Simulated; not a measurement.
Pt2+, 76 electrons, occupied as [Xe] 4f14 5d7 6p1 (not the ground configuration). Method: Dirac Kohn-Sham, PBE, spin-unpolarised, spherical densities, finite nucleus; open shells fill j = l - 1/2 first; Fermi nuclear charge, rms radius 5.427 fm; computed with a radial shooting solver on a logarithmic mesh with Libxc functionals.

Normalised radial functions P(r) = r R(r) (large component), r in bohr:

r          4f7/2
0.003489  0.0000
0.004729  0.0000
0.006409  0.0000
0.008755  0.0001
0.01187   0.0002
0.01608   0.0006
0.02197   0.0020
0.02978   0.0058
0.04035   0.0160
0.05513   0.0430
0.07471   0.1045
0.1013    0.2317
0.1383    0.4661
0.1875    0.7994
0.2541    1.1623
0.3471    1.4015
0.4704    1.3599
0.6376    1.0597
0.8641    0.6549
1.18      0.3043
1.6       0.1050
2.168     0.0246
2.962     0.0033
4.015     0.0002
5.441     0.0000
7.433     0.0000
10.07     0.0000

4f7/2: eigenvalue -93.959 eV, 0 radial nodes, <r> = 0.519 bohr, 90 % of the charge inside 0.839 bohr.

Time and hardware: the run behind this needed 0.17 s of wall time on one thread (processor not recorded).
